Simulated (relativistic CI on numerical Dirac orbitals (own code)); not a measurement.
## What each ingredient does to the levels of Pa⁶⁸⁺

Base calculation: Dirac-Coulomb-Breit CI, separate exchange-only KLI orbitals for each configuration, a model potential for QED, unscaled Slater integrals.

Configuration list (outside the closed core [Ne]): 3s2 3p6 3d5, 3s2 3p5 3d6, 3s2 3p4 3d7, 3s 3p6 3d6, 3p6 3d7, 3s 3p5 3d7, 3s2 3p6 3d4 4s, 3s2 3p6 3d4 4p, 3s2 3p4 3d6 4s, 3s2 3p6 3d4 4d, 3s2 3p4 3d6 4p, 3s2 3p5 3d5 4s, 3s2 3p6 3d4 4f, 3s 3p5 3d6 4s, 3s2 3p5 3d5 4p, 3s 3p5 3d6 4p, 3s2 3p6 3d3 4s2, 3s 3p6 3d5 4s, 3s2 3p6 3d3 4s 4p, 3p6 3d6 4p. Levels of other configurations are missing.

Variants: (1) only the first 3 configurations. Shifts of the energy above 3s2 3p6 3d5 2D_5/2, in eV, for the lowest level and the first level of each name with at least 55 % of one term (blank where a level changes its place among those of its configuration and J or its character, or is not in the variant):

| Level | Base | Δ(1) |
| --- | --- | --- |
| 3s2 3p6 3d5 2D_5/2 | 0.000 | 0.000 |
| 3s2 3p6 3d5 2D_3/2 | 233.671 | -0.020 |
| 3s2 3p6 3d5 4G_9/2 | 372.481 | -0.315 |
| 3s2 3p6 3d5 2I_13/2 | 375.267 | -0.597 |
| 3s2 3p6 3d5 4D_1/2 | 380.978 | -0.048 |
| 3s2 3p6 3d5 2G_7/2 | 392.482 | -0.080 |
| 3s2 3p6 3d5 4F_5/2 | 396.323 | -0.214 |
| 3s2 3p6 3d5 2P_3/2 | 437.341 | +0.164 |
| 3s2 3p5 3d6 4H°_13/2 | 778.542 | -0.366 |
| 3s2 3p5 3d6 4I°_15/2 | 788.492 | -0.607 |

At this charge energies of transitions that change n are usually good to better than 1 %, and those within a shell (Δn = 0) to a few per cent.

Ionisation energy from the two ground configurations alone: base 8034.82 eV. The NIST ASD value (theoretical) is 8040 eV.

LS names give the leading component of a level, which can be under half, so a name can repeat, a term be missing and a line seem to break the LS rules.

Time and hardware: of two timed runs behind this, the shorter took 0.3 s of wall time and the longer 11 s, on one thread (processor not recorded).
